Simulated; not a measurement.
Coupled-cluster diagnostics for the cluster Si2W2⁻.

Geometry of the doublet (PBE0-D4/def2-SVPD):

| atom | x (Å) | y (Å) | z (Å) |
| --- | --- | --- | --- |
| W1 | -0.8474 | 0.1427 | 0.9293 |
| W2 | -1.3113 | 1.0798 | -1.0497 |
| Si3 | 1.3371 | -1.0972 | 1.0445 |
| Si4 | 0.8215 | -0.1253 | -0.9241 |

In the def2 sets W takes a core potential; there is no spin–orbit coupling. Correlated methods freeze 10 core orbitals; core or outer-core shells of W are correlated, in sets that lack core-valence functions. In CCSD on the charge -1 doublet the largest single amplitude is 0.61, so its Hartree–Fock determinant may place the open shell otherwise than the density functionals do. No other spin state of charge -1 was run. The geometry of the doublet was relaxed on an unsound state (⟨S²⟩ 2.53, where a pure state has 0.75). Another isomer (quartet) lies 0.63 eV lower at PBE0-D4/def2-TZVPD; other spin states weren't run for this one.

Estimate the CCSD(T) correlation energy, the shares of MP2 and (T), T1 and the reference's ⟨S²⟩ for: charge -1, doublet, own geometry in def2-SVPD; and the rough time on 4 threads of Arm Neoverse V1 on a shared host.


| state | basis | correlation (eV) | MP2 share (%) | (T) share (%) | T1 | ⟨S²⟩ (pure) | wall time | remarks |
| --- | --- | --- | --- | --- | --- | --- | --- | --- |
| charge -1, doublet, own geometry | def2-SVPD | -23.003 | 89.0 | 7.6 | 0.121 | 4.71 (0.75) | 91 s | large T1 (0.121), spin-contaminated (⟨S²⟩ 4.71) |
Customary marks for T1 are 0.02 (closed shells), 0.045 (open shells) and about 0.05 (3d metals). T1 exceeds 0.02 in 1 of 1 rows and 0.045 in 1; the higher it lies, the less the single-reference result can be trusted.
